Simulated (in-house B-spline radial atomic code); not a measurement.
Inner levels of nobelium as electrons are removed. A shift is the extra binding of the orbital against the neutral atom ([Rn] 5f14 7s2). Computed with a B-spline radial code for spherical atoms: non-relativistic Hartree-Fock, average of the configuration, point nuclei.

This level leaves out relativity, spin-orbit splitting included, which matters for heavy ions.

```tsv
ion	configuration	shift of 1s (eV)	radius of 1s (bohr)	Σ<r²> (bohr²)	change of density at nucleus (bohr⁻³)
No87+	[Ne] 3s2 3p3	8463.58	0.014808	0.13537	-1128.83
No88+	[Ne] 3s2 3p2	?	?	?	?
No89+	[Ne] 3s2 3p1	8998.77	0.014805	0.09368	-492.11
No90+	[Ne] 3s2	9268.97	0.014804	0.073232	-169.51
No91+	[Ne] 3s1	9517.74	0.014803	0.050567	-10757.6
No92+	[He] 2s2 2p6	9767.89	0.014803	0.028143	-21484.9
No93+	[He] 2s2 2p5	10382	0.014796	0.024799	-20651.3
No94+	[He] 2s2 2p4	?	?	?	?
No95+	[He] 2s2 2p3	11622.5	0.014784	0.018278	-18962.1
No96+	[He] 2s2 2p2	?	?	?	?
No97+	[He] 2s2 2p1	12879.2	0.014771	0.011975	-17243.6
No98+	[He] 2s2	13513.7	0.014764	0.0089014	-16373.2
No99+	[He] 2s1	14056.6	0.014763	0.0047182	-56597.7
No100+	1s2	14602	0.01476	0.00058123	-97318.2
No101+	1s1	16332.2	0.014706	0.00028835	-430700
```

(1) Fill in the row of No88+.

(2) Fill in the row of No94+.

(3) Fill in the row of No96+.

## Answers

(1) shift of 1s (eV): 8730.3; radius of 1s (bohr): 0.014806; Σ<r²> (bohr²): 0.11439; change of density at nucleus (bohr⁻³): -811.87.

(2) shift of 1s (eV): 11000.2; radius of 1s (bohr): 0.01479; Σ<r²> (bohr²): 0.021511; change of density at nucleus (bohr⁻³): -19810.4.

(3) shift of 1s (eV): 12248.8; radius of 1s (bohr): 0.014777; Σ<r²> (bohr²): 0.0151; change of density at nucleus (bohr⁻³): -18106.5.

Timing: 16 timed runs behind this took 0.02 to 0.11 s of wall time each (median 0.03 s), on one thread (processor not recorded).
